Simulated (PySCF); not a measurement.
# Substituent chemical shifts

Parent skeleton `[CH2:1]=[C:2]=[S:3]`; one hydrogen on atom 1 is replaced by X. Hydrogens on one atom are averaged.

Single conformer, no solvent model, non-relativistic. NMR shieldings at PBE0/pcSseg-1/GIAO; structure optimised with PBE0-D3(BJ)/def2-SVP; PySCF 2.14.0 with density-fitted response routines.

References, each an isolated molecule treated in the same way: 13C (σ = 184.41 ppm), 1H (σ = 31.27 ppm) vs TMS; 33S (σ = 495.66 ppm) against CS2.

Parent (X = H): C1 52.5, C2 266.2, S3 329.3, H(C1) 4.45 ppm. Effects are Δδ = δ(X) − δ(H), positive for deshielding.

Question: Give Δδ (ppm) for X = CN, COCH3, SCH3, COO-, C2H5, OSiH3, Br, CH2CN, B(OH)2.

Answer: 
```
     X          SMILES     C1      C2      S3  H(C1)
    CN        N#CC=C=S   -1.6    +0.7   +66.2  +0.66
 COCH3     CC(=O)C=C=S  +23.1    +4.7   +64.7  +1.13
  SCH3         CSC=C=S  +28.7   +42.7  +227.2  +1.31
  COO-  O=C([O-])C=C=S  +13.1    +4.3  -106.9  -0.45
  C2H5         CCC=C=S  +18.8   +10.7   +50.0  +0.44
 OSiH3    [SiH3]OC=C=S  +80.1  +113.3  +640.6  +4.90
    Br         S=C=CBr  +35.8   +16.9  +175.2  +1.88
 CH2CN       N#CCC=C=S  +12.1    +3.6   +69.4  +0.59
B(OH)2      OB(O)C=C=S   -1.2   -10.7   -79.7  -0.02
```

Question: Which position responds most, and to which substituents?

Answer: S3: from -106.9 ppm with COO- to +640.6 ppm with OSiH3.

Spin–orbit coupling is absent, so the carbon bonded to Br is computed too deshielded.

Timing: 9 timed runs behind this (PBE0/pcSseg-1 NMR shielding; inputs of 5 to 11 atoms) took 4.1 to 11 s of wall time each (median 7.7 s), on one thread of Arm Neoverse N1 (where recorded). Some hosts were shared with other jobs.
